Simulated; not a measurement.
`[F][Ge]1([F])[CH2][O]1` + H₂ → `[F][GeH]1[CH2][O]1` + H–F at 400 K and 1 bar (hydrogenolysis of a Ge–F bond).

Gas-phase electronic energies from the program, PBE0-D4/def2-TZVP geometries. CCSD(T)/CBS adds triple-zeta CCSD(T) − MP2 to the extrapolated MP2 energy (def2 sets, frozen cores). This one scheme is used for every species. For Ge outer-core shells are correlated without core-valence functions, which leaves a few kJ/mol of doubt a bond. Scalar relativity is left out up to krypton.

```json
{"species": "`[F][Ge]1([F])[CH2][O]1`", "CCSD(T)/CBS energy (Eh)": "-2390.14314", "H − E (kJ/mol)": "118.4", "S (J/(mol·K))": "350.8"}
{"species": "H₂", "CCSD(T)/CBS energy (Eh)": "-1.17544", "H − E (kJ/mol)": "38.0", "S (J/(mol·K))": "139.0"}
{"species": "`[F][GeH]1[CH2][O]1`", "CCSD(T)/CBS energy (Eh)": "-2290.91779", "H − E (kJ/mol)": "129.0", "S (J/(mol·K))": "325.8"}
{"species": "H–F", "CCSD(T)/CBS energy (Eh)": "-100.39570", "H − E (kJ/mol)": "36.5", "S (J/(mol·K))": "182.2"}
```

H − E and S are ideal-gas, rigid-rotor, harmonic terms from PBE0-D4/def2-TZVP, for one conformer and one mirror image of each species. For small species the MP2-based limit differs from directly extrapolated CCSD(T) by up to some mEh (0.8 for H₂); such offsets cancel only in part. 1 Eh = 2625.50 kJ/mol, R = 8.31446 J/(mol·K).

Question: By hand: ΔE, ΔH, ΔS and ΔG.

Answer: ΔE = (-2290.91779) + (-100.39570) − (-2390.14314) − (-1.17544) = 0.00509 Eh = 13.4 kJ/mol. Δ(H − E) = 129.0 + 36.5 − 118.4 − 38.0 = 9.1, so ΔH = 22.5 kJ/mol. ΔS = 325.8 + 182.2 − 350.8 − 139.0 = 18.2 J/(mol·K). ΔG = 22.5 − 400 × (18.2)/1000 = 15.2 kJ/mol.

Question: By hand: the equilibrium constant, and the temperature at which ΔG would vanish if ΔH and ΔS stayed fixed.

Answer: log₁₀ K = −ΔG/(RT ln 10) = -2.0. ΔG = 0 at ΔH/ΔS = 1236 K, though so small a ΔS makes that figure unsure.

ΔH outweighs TΔS. A doubt of 5 kJ/mol in ΔE shifts log₁₀ K by 0.7 here. Other conformers and mirror images would add mixing entropy, several J/(mol·K) or more a flexible species. These are equilibria of isolated gas molecules and say nothing of rates. Largest T1 diagnostic: 0.014 (customary marks: 0.02 for closed shells, 0.045 for open ones).

Wall-clock times of runs on species here (2 to 7 atoms): PBE0-D4/def2-TZVP relaxation (4 runs), 0.15 to 32 s each; PBE0-D4/def2-TZVP vibrational analysis (4 runs), 0.15 s to 1.8 min each. They ran on 2 to 4 threads of Arm Neoverse V1 (where recorded). Some hosts were shared with other jobs. The program was a development build.
